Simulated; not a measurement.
The thorium ion Th+, 89 electrons, occupied as [Rn] 6d1 7s2. Calculated with a radial shooting solver on a logarithmic mesh with Libxc functionals: scalar-relativistic Kohn-Sham, PBEsol, spin-polarised, spherical densities, point nucleus; open shells are filled with parallel spins first (spin-orbit coupling, left out, can overturn this in heavy ions).

Radial electron density D(r) = 4 pi r^2 rho(r):

```
   r/bohr * D(r) (the largest magnitude, 176, reaches the edge; | marks zero)
   0.0024 |                 *
 0.003332 |                        *
 0.004588 |                               *
 0.006369 |                                     *
 0.008771 |                                       *
  0.01218 |                                      *
  0.01677 |                                   *
  0.02309 |                                     *
  0.03206 |                                                *
  0.04415 |                                                      *
  0.06128 |                                               *
  0.08439 |                                           *
   0.1172 |                                                   *
   0.1613 |                                          *
    0.224 |                               *
   0.3084 |                                    *
   0.4282 |                      *
   0.5896 |            *
   0.8185 |         *
    1.127 |    *
    1.565 |  *
    2.155 |*
    2.991 |*
    4.119 *
    5.719 *
    7.875 *
    10.93 *
```

D(r) has 4 maxima, at r = 0.00891, 0.0438, 0.122, 0.304 bohr, and minima at 0.0179, 0.0773, 0.217 bohr, inside which lie 1.85, 10.88, 30.17 electrons.

Cost: the calculation behind this took 0.41 s on one thread (processor not recorded).
